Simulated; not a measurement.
The numbers below are computed, except where a source is named.
Task: Successive ionisation energies (eV) of one element, from differences of total energies of ions in their ground configurations, starting at charge 88: 14647.3, 29665, 30139, 30615, 31091, 37490, 38106, 38935, 39388, 154418, 156597. Level of theory: Dirac Kohn-Sham, relativistic LDA (MacDonald-Vosko exchange, VWN5 correlation), spin-unpolarised, spherical densities, finite nucleus; open shells fill j = l - 1/2 first; Fermi nuclear charge, rms radius 5.85 fm (estimated from 0.836 A^(1/3) + 0.57 fm) (a radial shooting solver on a logarithmic mesh with Libxc functionals). Which element is it?

Result: Einsteinium (Z = 99). The first species listed is Es88+ in [Ne] 3s1, the last Es98+ in 1s1.

Run times: 11 timed runs behind this took 0.02 to 0.04 s of wall time each (median 0.04 s), on one thread (processor not recorded).
